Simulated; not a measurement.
`[NH2][GaH][BH][SiH3]` + `N=CCO` → `N=C[CH2][GaH][NH2]` + `OB[SiH3]`  (formal exchange of groups at a Ga–B bond)

Computed with an electronic-structure code on PBE0-D4/def2-TZVP structures; ΔE is electronic, products minus reactants. CCSD(T)/CBS is the MP2 limit (def2-TZVPP, def2-QZVPP) plus CCSD(T) − MP2 in def2-TZVPP, frozen cores. Functionals use def2-TZVPP. For Ga outer-core shells are correlated without core-valence functions, which leaves a few kJ/mol of doubt a bond. Scalar relativity is left out up to krypton. One conformer a species, not always the lowest.

CCSD(T)/CBS gives -51.4 kcal/mol.

(1) Another level gave -50.6 kcal/mol. Which?
A. r2SCAN-D4/def2-TZVPP
B. MP2/def2-TZVPP
C. B2PLYP/def2-TZVPP
D. PBE0/def2-TZVPP

Largest T1 diagnostic among the species: 0.015.

## Answers

(1) A. r2SCAN-D4 -50.6, MP2/def2-TZVPP -54.5, PBE0 -49.3, B2PLYP -52.4 kcal/mol.

In def2-TZVPP, CCSD(T) changes the Hartree–Fock value by −1.3 kcal/mol (the triples alone add −0.4 kcal/mol) and MP2 changes it by −4.2 kcal/mol.

CCSD(T)/CBS has its own doubt, a few kJ/mol and more with outer-core shells, so smaller differences from it don't rank the levels.

Wall-clock times of runs on species here (8 to 12 atoms): PBE0-D4/def2-TZVPP single point (4 runs), 1.9 to 3.4 s each; CCSD(T)/def2-TZVPP single point (4 runs), 23 s to 4.3 min each. They ran on 2 to 4 threads of Arm Neoverse V1 or Arm Neoverse V2. The hosts were shared, so the times are rough. The program was a development build.
